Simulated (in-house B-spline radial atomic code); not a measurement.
Orbital energies and mean radii along the 108-electron series, configuration 1s2 2s2 2p6 3s2 3p6 3d10 4s2 4p6 4d10 4f14 5s2 5p6 5d10 5f14 6s2 6p6 6d3/2(4) 6d5/2(2) 7s2. The effective charge is n√(-2ε), a non-relativistic measure. Computed with an all-electron radial atomic-structure program (B-spline basis): Dirac-Hartree-Fock, jj configuration that fills j = l - 1/2 first, finite nuclei.

For ions that NIST doesn't list, the configuration is carried over from the isoelectronic series.

```json
{"ion": "Hs", "Z": "108", "energy of 6s1/2 (Eh)": "-4.4208", "mean radius of 6s1/2 (bohr)": "1.0403", "energy of 6p3/2 (Eh)": "-1.8229", "mean radius of 6p3/2 (bohr)": "1.3711", "effective charge of 6s1/2": "17.841"}
{"ion": "Mt+", "Z": "109", "energy of 6s1/2 (Eh)": "-5.1023", "mean radius of 6s1/2 (bohr)": "1.0124", "energy of 6p3/2 (Eh)": "-2.3251", "mean radius of 6p3/2 (bohr)": "1.3277", "effective charge of 6s1/2": "19.167"}
{"ion": "Ds2+", "Z": "110", "energy of 6s1/2 (Eh)": "?", "mean radius of 6s1/2 (bohr)": "?", "energy of 6p3/2 (Eh)": "?", "mean radius of 6p3/2 (bohr)": "?", "effective charge of 6s1/2": "?"}
{"ion": "Rg3+", "Z": "111", "energy of 6s1/2 (Eh)": "?", "mean radius of 6s1/2 (bohr)": "?", "energy of 6p3/2 (Eh)": "?", "mean radius of 6p3/2 (bohr)": "?", "effective charge of 6s1/2": "?"}
{"ion": "Cn4+", "Z": "112", "energy of 6s1/2 (Eh)": "-7.6028", "mean radius of 6s1/2 (bohr)": "0.93408", "energy of 6p3/2 (Eh)": "-4.2026", "mean radius of 6p3/2 (bohr)": "1.2074", "effective charge of 6s1/2": "23.397"}
```

Q: Fill in the row of Ds2+.

A: energy of 6s1/2 (Eh): -5.8681; mean radius of 6s1/2 (bohr): 0.98533; energy of 6p3/2 (Eh): -2.8971; mean radius of 6p3/2 (bohr): 1.2854; effective charge of 6s1/2: 20.555.

Q: Fill in the row of Rg3+.

A: energy of 6s1/2 (Eh): -6.7042; mean radius of 6s1/2 (bohr): 0.9592; energy of 6p3/2 (Eh): -3.5253; mean radius of 6p3/2 (bohr): 1.2452; effective charge of 6s1/2: 21.97.

Q: How does the screening of 6s1/2 change?

A: Z less the effective charge goes from 90.16 at Z = 108 to 88.60 at Z = 112.

Time and hardware: 5 timed runs behind this needed 1.6 to 2.5 s of wall time each (median 1.8 s), on one thread (processor not recorded).
